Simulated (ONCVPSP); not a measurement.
Before and after: ONCV potential for uranium

uranium, optimised norm-conserving Vanderbilt (ONCV), made with ONCVPSP 4.0.1 (PBE, scalar-relativistic). Core [Xe] 4f14 5d10, reference 5f3 6s2 6p6 (charge +3). Waves: 6s: rc 2.30 bohr, ncon 4, nbas 8, qcut 5.3 1/bohr, 2 projectors, debl 2.1 Ha; 6p: rc 2.00 bohr, ncon 4, nbas 7, qcut 3.9 1/bohr, 2 projectors, debl 0.6 Ha; d scattering state at 0.07 Ha: rc 1.80 bohr, ncon 3, nbas 8, qcut 6 1/bohr, 2 projectors, debl 3 Ha; 5f: rc 2.00 bohr, ncon 3, nbas 7, qcut 7 1/bohr, 2 projectors, debl 3.3 Ha. Local part: polynomial inside 1.70 bohr (lpopt 3, dvloc0 -1 Ha). Core correction: none.

In the s channel the program set the typed energies aside and used -2.590, 0.050 Ha. In the p channel the program set the typed energies aside and used -1.672, 0.250 Ha. In the d channel the program set the typed energies aside and used 0.050, 3.050 Ha.

All-electron outer shells of the reference configuration (PBE, scalar-relativistic, ld1.x):

| shell | level (eV) | outermost node (bohr) | outermost maximum (bohr) |
| --- | --- | --- | --- |
| 6p | -45.51 | 0.89 | 1.61 |
| 5f | -25.72 | 0.44 | 1.05 |

Change: local potential polynomial inside 1.70 bohr (lpopt 3, dvloc0 -2.5 Ha).

Cutoffs: the cutoffs (Ha) at which the residual kinetic energy of the hardest occupied pseudo-wave falls to 1 and 0.1 mHa per electron; they do not see the model core or the augmentation charge, which bear on the density cutoff. Errors are all-electron minus pseudo energies relative to the spin-unpolarised reference configuration.

How do hardness, ghosts and transferability respond?

The potential gets neither clearly harder nor softer (30 Ha and 44 Ha → 30 Ha and 44 Ha); the lowest positive-energy flag moves from s at 58.8 eV to s at 27.7 eV; the errors of the 3 common tests hardly move; the range in which the s phases agree narrows (upper end 2.1 → 1.0); neither file shows a bound ghost.

```tsv
quantity	base	changed
cutoff, loose	30 Ha	30 Ha
cutoff, tight	44 Ha	44 Ha
bound ghosts	none	none
GHOST(+) flags under 300 eV	s at 58.8 eV	s at 27.7 eV, p at 113.9 eV, d at 168.7 eV
tests with a reliable result	3 of 4	3 of 4
error for 5f3 6s2 6p6 6d1 7s1, meV [ΔE -30.19 eV]	+70	+72
error for 5f3 6s2 6p6 6d1, meV [ΔE -18.15 eV]	+59	+61
error for 5f3 6s2 6p6 6d1 7p1, meV [ΔE -26.19 eV]	+63	+64
s: phases at 2.33 bohr within 0.05 rad from the reference energy up to (Ha; the scan ends near 5)	2.1	1.0
p: phases at 2.03 bohr within 0.05 rad from the reference energy up to (Ha; the scan ends near 5)	2.3	2.2
d: phases at 1.82 bohr within 0.05 rad from the reference energy up to (Ha; the scan ends near 5)	to the end of the scan	to the end of the scan
f: phases at 2.03 bohr within 0.05 rad from the reference energy up to (Ha; the scan ends near 5)	to the end of the scan	to the end of the scan
```

The phases are scanned on a grid, which can step over a narrow ghost, so a range of agreement may be shorter than given.

Of two timed runs behind this, the shorter took 6.2 s of wall time and the longer 6.5 s, on one thread (processor not recorded).
